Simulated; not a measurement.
`[GeH3][GeH3]` + `C[SiH](O)[GaH2]` → `C[SiH]([GaH2])[GeH2][GeH3]` + H₂O  (formal exchange of groups at a Ge–H bond)

Calculated with an electronic-structure code (gas phase, PBE0-D4/def2-TZVP geometries, no zero-point term in ΔE). CBS: MP2 limit from def2 TZ/QZ plus the TZ coupled-cluster correction, frozen cores. This one scheme is used for every species. Functionals use def2-TZVPP. B3LYP here is the variant with VWN-RPA as its local correlation; programs differ in this. For Ga, Ge outer-core shells are correlated without core-valence functions, which leaves a few kJ/mol of doubt a bond. Scalar relativity is left out up to krypton. Each species was taken in one conformer, which may not be the lowest.

`[GeH3][GeH3]`:

```xyz
8

Ge    0.255    1.153   -0.264
Ge   -0.256   -1.153    0.264
H    -0.508    2.099    0.677
H     1.762    1.415   -0.106
H    -0.148    1.471   -1.713
H     0.521   -2.098   -0.667
H    -1.760   -1.420    0.090
H     0.133   -1.468    1.718
```

`C[SiH](O)[GaH2]`:

Cartesian coordinates in Å:
```
C 0.721 -1.431 -0.292
Si -0.004 0.059 0.579
O -1.567 -0.222 1.075
Ga -0.249 2.011 -0.837
H 1.748 -1.222 -0.606
H 0.749 -2.303 0.368
H 0.142 -1.690 -1.181
H 0.859 0.325 1.775
H -1.703 -0.870 1.768
H -0.519 1.867 -2.385
H -0.177 3.476 -0.263
```

`C[SiH]([GaH2])[GeH2][GeH3]`:

Cartesian coordinates in Å:
```
C -0.841 -1.784 0.620
Si 0.610 -0.935 -0.233
Ga 2.768 -1.399 0.716
Ge 0.317 1.432 -0.078
Ge -1.850 2.090 -0.945
H -0.855 -1.540 1.684
H -1.790 -1.466 0.184
H -0.767 -2.869 0.523
H 0.587 -1.243 -1.694
H 2.909 -1.908 2.200
H 4.084 -1.113 -0.097
H 0.414 1.891 1.393
H 1.420 2.178 -0.855
H -2.965 1.361 -0.173
H -1.960 1.700 -2.429
H -2.082 3.605 -0.815
```

H₂O:

```xyz
3

O     0.182    0.161   -0.304
H     0.459    0.173    0.614
H    -0.640   -0.334   -0.310
```

(1) Is it downhill or uphill in electronic energy at CCSD(T)/CBS, and by how much? (Best estimate.)

(2) What do these levels give: PBE-D4, BLYP-D4, r2SCAN-D4, B97M-V, B3LYP-D4, r2SCANh-D4, r2SCAN0-D4, ωB97M-V, revPBE, CAM-B3LYP, HF/CBS(def2), CCSD/CBS(def2)? (An estimate is asked.)

Largest T1 diagnostic among the species: 0.012.

Answers

(1) Computed: Uphill: ΔE = +9.9 kcal/mol.

(2) Computed: PBE-D4 7.1, BLYP-D4 10.7, r2SCAN-D4 10.7, B97M-V 13.4, B3LYP-D4 11.5, r2SCANh-D4 10.7, r2SCAN0-D4 10.8, ωB97M-V 12.8, revPBE 9.2, CAM-B3LYP 16.6, HF/CBS(def2) 20.3, CCSD/CBS(def2) 11.2 kcal/mol.

Leaving LDA and LC-ωPBE aside and taking each functional with its dispersion term where it has one, the values, not all of them listed here, spread over 7.4 kcal/mol, from revPBE-D4 to CAM-B3LYP-D4. The D4 term adds −3.1 kcal/mol with B3LYP and −1.9 kcal/mol with PBE0; it sums over pairs of atoms, weighted by their polarisabilities, and B3LYP, whose exchange is more repulsive, gets the larger term. From BLYP to BHLYP (50 % exact exchange), in def2-TZVPP and without D4, ΔE moves by +2.4 kcal/mol.

Wall times of runs on species here (3 to 16 atoms): revPBE-D4/def2-TZVPP single point (4 runs), 0.2 to 4.7 s each on 2 threads, plus one NVIDIA H100 GPU for one of the runs; PBE0-D4/def2-TZVPP single point (4 runs), 0.2 to 7 s each on 2 threads, plus one NVIDIA H100 GPU for one of the runs; LC-wPBE/def2-TZVPP single point (3 runs), 2.3 to 8 s each on 2 threads, plus one NVIDIA H100 GPU for one of the runs; B97M-V/def2-TZVPP single point (4 runs), 0.55 to 20 s each on 2 threads, plus one NVIDIA H100 GPU for one of the runs; wB97M-V/def2-TZVPP single point (4 runs), 0.55 to 26 s each on 2 threads, plus one NVIDIA H100 GPU for one of the runs; PBE0-D4/def2-TZVP vibrational analysis (4 runs), 0.8 s to 4.6 min each on 2 threads, plus one NVIDIA H100 GPU for one of the runs. They ran on AMD EPYC 7R13 or Arm Neoverse V1 (where recorded). Some hosts and some GPUs were shared, so the times are rough. The program was a development build.
